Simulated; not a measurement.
Program: an electronic-structure code. Geometries: PBE0-D4/def2-TZVP. ΔE: electronic, gas phase. CCSD(T)/CBS is the MP2 limit (def2-TZVPP, def2-QZVPP) plus CCSD(T) − MP2 in def2-TZVPP, frozen cores. Functionals use def2-TZVPP. For Ga, Ge outer-core shells are correlated without core-valence functions, which leaves a few kJ/mol of doubt a bond. Scalar relativity is left out up to krypton. Each species was taken in one conformer, which may not be the lowest.

Consider the redistribution: `[F][Ga]([SiH3])[Cl]` + `C[CH2][GeH2][Cl]` → `[F][Ga]([Cl])[Cl]` + `C[CH2][GeH2][SiH3]`.

`[F][Ga]([SiH3])[Cl]`:

Cartesian coordinates in Å:
```
F -1.106 -2.355 0.503
Ga -0.739 -0.663 0.773
Si 0.671 0.557 -0.725
Cl -1.690 0.080 2.537
H 0.791 1.959 -0.258
H 2.006 -0.093 -0.750
H 0.066 0.516 -2.080
```

`C[CH2][GeH2][Cl]`:

Cartesian coordinates in Å:
```
C -0.269 -1.376 -0.330
C -0.293 0.096 -0.717
Ge 0.544 1.251 0.610
Cl -0.560 1.011 2.460
H 0.754 -1.745 -0.219
H -0.760 -1.990 -1.089
H -0.785 -1.544 0.618
H 0.229 0.266 -1.664
H -1.318 0.452 -0.852
H 1.990 0.834 0.928
H 0.466 2.744 0.255
```

`[F][Ga]([Cl])[Cl]`:

Cartesian coordinates in Å:
```
F 1.022 0.728 1.288
Ga 0.037 0.026 0.047
Cl -1.063 1.315 -1.201
Cl 0.004 -2.069 -0.135
```

`C[CH2][GeH2][SiH3]`:

Cartesian coordinates in Å:
```
C -1.794 -0.155 -0.641
C -0.768 -1.172 -0.164
Ge 1.085 -0.531 -0.321
Si 1.447 1.405 1.019
H -1.635 0.113 -1.689
H -1.748 0.770 -0.060
H -2.812 -0.545 -0.554
H -0.940 -1.438 0.883
H -0.842 -2.099 -0.739
H 2.067 -1.642 0.108
H 1.379 -0.193 -1.798
H 1.176 1.093 2.450
H 0.537 2.509 0.607
H 2.850 1.885 0.898
```

```tsv
level	ΔE (kJ/mol)	difference from CCSD(T)/CBS
PBE-D4	0.2	4.8
r2SCAN-D4	-4.7	-0.1
PBE0-D4	-3.6	1.0
ωB97X-V	-3.1	1.5
B2PLYP	-2.5	2.1
PBE	1.4	6.0
HF/def2-TZVPP	-5.8	-1.2
MP2/def2-TZVPP	-9.9	-5.3
CCSD/def2-TZVPP	-9.2	-4.6
HF/CBS(def2)	-4.9	-0.3
CCSD(T)/CBS	-4.6	0
```

Largest T1 diagnostic among the species: 0.013.

In def2-TZVPP, CCSD(T) changes the Hartree–Fock value by −3.9 kJ/mol (the triples alone add −0.5 kJ/mol) and MP2 changes it by −4.2 kJ/mol. From PBE to PBE0 (25 % exact exchange), in def2-TZVPP and without D4, ΔE moves by −3.8 kJ/mol.

CCSD(T)/CBS has its own doubt, a few kJ/mol and more with outer-core shells, so smaller differences from it don't rank the levels.

Wall times of runs on species here (4 to 14 atoms): PBE-D4/def2-TZVPP single point (4 runs), 1.4 to 2.2 s each on 2 to 4 threads, plus one NVIDIA H100 GPU for one of the runs; CCSD(T)/def2-QZVPP single point, 4.2 s on one NVIDIA H100 GPU, with 2 threads; MP2/def2-QZVPP single point (3 runs), 10 to 21 s each on 2 to 4 threads, plus one NVIDIA H100 GPU for one of the runs; PBE0-D4/def2-TZVP vibrational analysis (3 runs), 30 s to 2.3 min each on 2 to 4 threads. The processor was AMD EPYC 7R13 (where recorded). Some hosts and some GPUs were shared with other jobs. The program was a development build.
